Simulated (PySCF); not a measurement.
The PySCF input:
```python
from pyscf import gto, scf, mp

mol = gto.M(
    atom='''
B    -0.626424    1.183003    0.246010
O    -1.339483    0.024860    0.229707
B    -0.714807   -1.158110   -0.016003
O     0.625608   -1.181461   -0.245689
B     1.341232   -0.024893   -0.230007
O     0.713876    1.156601    0.015983
H    -1.164867    2.199854    0.457468
H    -1.329220   -2.153564   -0.029759
H     2.494088   -0.046290   -0.427709
''',
    basis='6-31g*',
    charge=0,
    spin=0,
    verbose=4,
)

mf = scf.RHF(mol)
mf.kernel()

pt = mp.MP2(mf, frozen=6)
pt.kernel()
print('E(MP2) = %.10f' % pt.e_tot)
```

### Question
What does this run give for the SCF-reference dipole moment, SCF-reference Mulliken (on the basis functions themselves) charges in atom order, number of basis functions, SCF-reference HOMO-LUMO gap, SCF-reference HOMO energy, MP2 correlation energy?

### Answer

The SCF-reference dipole moment comes out as 0.00 D, the SCF-reference Mulliken (on the basis functions themselves) charges in atom order comes out as B1 0.60, O2 -0.56, B3 0.60, O4 -0.56, B5 0.60, O6 -0.56, H7 -0.04, H8 -0.04, H9 -0.04 and the number of basis functions is 90. The SCF-reference HOMO-LUMO gap is 17.60 eV and the SCF-reference HOMO energy is -13.61 eV. The MP2 correlation energy is -0.7259 Eh.
